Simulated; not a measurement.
Values are calculated unless marked as measured or tabulated.
Task: These are the eigenvalues of the occupied orbitals of an atom or ion with whole-number occupations (hartree). Level of theory: scalar-relativistic Kohn-Sham, LDA (Slater exchange, Perdew-Wang correlation), spin-unpolarised, spherical densities, point nucleus (a radial shooting solver on a logarithmic mesh with Libxc functionals).

1s: -6272.337
2s: -1249.135
2p: -963.2141
3s: -330.3352
3p: -253.6412
3d: -203.4773
4s: -91.89292
4p: -67.07957
4d: -47.98019
4f: -29.55298
5s: -22.83796
5p: -14.69142
5d: -7.90132
6s: -3.97933
6p: -1.96426
5f: -1.68568
7s: -0.56255
6d: -0.48639

Which element is it, and in what charge state? The configuration may be excited.

Result: Z = 107, bohrium, charge +1: Bh+ in [Rn] 5f14 6d4 7s2. The list shows which subshells hold electrons but not how many an open one holds; the 1s level, -6272.3 hartree, gives Z - s = 112.0 by -(Z - s)^2/2, which with screening and relativity narrows Z to a few neighbours, and the depths of the outer levels then fix element, charge and occupations together.

Time and hardware: the run behind this took 0.22 s on one thread (processor not recorded).
